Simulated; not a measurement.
Ti(C5H4Me)2(SH)2 (C₁₂H₁₆S₂Ti), relaxed as a singlet with RKS PBE-D4/def2-SVP, starting from the GFN2-xTB geometry. Force threshold 0.03 eV/Å.

Start:

```csv
atom,x (Å),y (Å),z (Å)
C1,0.054,-0.341,-2.252
C2,-0.231,0.582,-3.393
C3,1.281,-0.468,-1.554
C4,1.158,-1.520,-0.627
C5,-0.151,-2.040,-0.730
C6,-0.830,-1.314,-1.730
C7,0.739,0.228,2.052
C8,2.215,0.459,2.175
C9,-0.252,1.244,2.078
C10,-1.517,0.632,2.012
C11,-1.320,-0.765,1.922
C12,0.069,-1.010,2.003
S13,0.601,2.254,-0.615
S14,-2.450,1.073,-0.768
Ti15,-0.358,0.174,0.001
H16,-1.212,1.046,-3.272
H17,-0.231,0.026,-4.332
H18,0.523,1.366,-3.448
H19,2.186,0.084,-1.775
H20,1.965,-1.933,-0.038
H21,-0.527,-2.927,-0.232
H22,-1.817,-1.535,-2.121
H23,2.768,-0.473,2.066
H24,2.447,0.883,3.154
H25,2.556,1.168,1.415
H26,-0.064,2.297,2.254
H27,-2.469,1.138,2.109
H28,-2.100,-1.516,1.958
H29,0.532,-1.982,2.101
H30,-0.312,3.066,-0.092
H31,-3.254,0.104,-0.322
```

```json
{"step": "1", "energy (eV)": "-57444.8719", "largest force component (eV/Å)": "1.015", "SCF passes": "46"}
{"step": "2", "energy (eV)": "-57445.2243", "largest force component (eV/Å)": "0.822", "SCF passes": "30"}
{"step": "3", "energy (eV)": "-57445.2905", "largest force component (eV/Å)": "0.416", "SCF passes": "22"}
{"step": "4", "energy (eV)": "-57445.3077", "largest force component (eV/Å)": "0.360", "SCF passes": "26"}
{"step": "5 (rejected)", "energy (eV)": "-57445.2910", "largest force component (eV/Å)": "0.440", "SCF passes": "26"}
{"step": "6", "energy (eV)": "-57445.3328", "largest force component (eV/Å)": "0.136", "SCF passes": "23"}
{"step": "7", "energy (eV)": "-57445.3392", "largest force component (eV/Å)": "0.083", "SCF passes": "24"}
{"step": "8", "energy (eV)": "-57445.3441", "largest force component (eV/Å)": "0.267", "SCF passes": "24"}
{"step": "9", "energy (eV)": "-57445.3504", "largest force component (eV/Å)": "0.260", "SCF passes": "24"}
{"step": "10 (rejected)", "energy (eV)": "-57445.3504", "largest force component (eV/Å)": "0.848", "SCF passes": "26"}
{"step": "11", "energy (eV)": "-57445.3640", "largest force component (eV/Å)": "0.220", "SCF passes": "23"}
{"step": "12", "energy (eV)": "-57445.3797", "largest force component (eV/Å)": "0.235", "SCF passes": "25"}
{"step": "13", "energy (eV)": "-57445.3948", "largest force component (eV/Å)": "0.612", "SCF passes": "23"}
{"step": "14", "energy (eV)": "-57445.4248", "largest force component (eV/Å)": "0.332", "SCF passes": "23"}
{"step": "15 (rejected)", "energy (eV)": "-57445.3790", "largest force component (eV/Å)": "0.638", "SCF passes": "31"}
{"step": "16", "energy (eV)": "-57445.4418", "largest force component (eV/Å)": "0.136", "SCF passes": "22"}
{"step": "17 (rejected)", "energy (eV)": "-57445.4381", "largest force component (eV/Å)": "0.219", "SCF passes": "24"}
{"step": "18", "energy (eV)": "-57445.4485", "largest force component (eV/Å)": "0.057", "SCF passes": "25"}
{"step": "19", "energy (eV)": "-57445.4508", "largest force component (eV/Å)": "0.041", "SCF passes": "25"}
{"step": "20", "energy (eV)": "-57445.4511", "largest force component (eV/Å)": "0.032", "SCF passes": "24"}
{"step": "21", "energy (eV)": "-57445.4517", "largest force component (eV/Å)": "0.030", "SCF passes": "25"}
```

Force components are those of the run's own axes.

End:

```xyz
31

C     0.092   -0.366   -2.361
C    -0.285    0.497   -3.525
C     1.310   -0.316   -1.609
C     1.287   -1.345   -0.631
C     0.049   -2.047   -0.762
C    -0.674   -1.449   -1.829
C     0.725    0.153    2.110
C     2.216    0.280    2.205
C    -0.197    1.245    2.133
C    -1.515    0.736    2.052
C    -1.433   -0.692    1.988
C    -0.059   -1.043    2.051
S     0.441    2.267   -0.666
S    -2.676    0.315   -0.844
Ti   -0.442    0.127   -0.006
H    -1.381    0.645   -3.567
H     0.039    0.023   -4.476
H     0.191    1.493   -3.452
H     2.122    0.406   -1.762
H     2.088   -1.565    0.084
H    -0.283   -2.906   -0.169
H    -1.663   -1.762   -2.184
H     2.725   -0.688    2.038
H     2.516    0.641    3.211
H     2.594    1.012    1.462
H     0.089    2.299    2.208
H    -2.434    1.331    2.055
H    -2.278   -1.382    1.891
H     0.346   -2.062    2.044
H    -0.223    3.096    0.186
H    -3.284    1.057    0.125
```

By distances, no bond broke or formed. The bond that changes most is C1–Ti15, from 2.35 to 2.46 Å (atoms count from 1). A close non-bonded pair moves further: H27–H31, from 2.76 to 2.13 Å.

No frequencies were taken in this run, so the end may be a saddle point.

Hardware: 2 threads of AMD EPYC 7R13 on a shared host and a share (18 GiB) of an NVIDIA H100 80GB HBM3. Wall time 61 s, peak host memory 1 GiB.
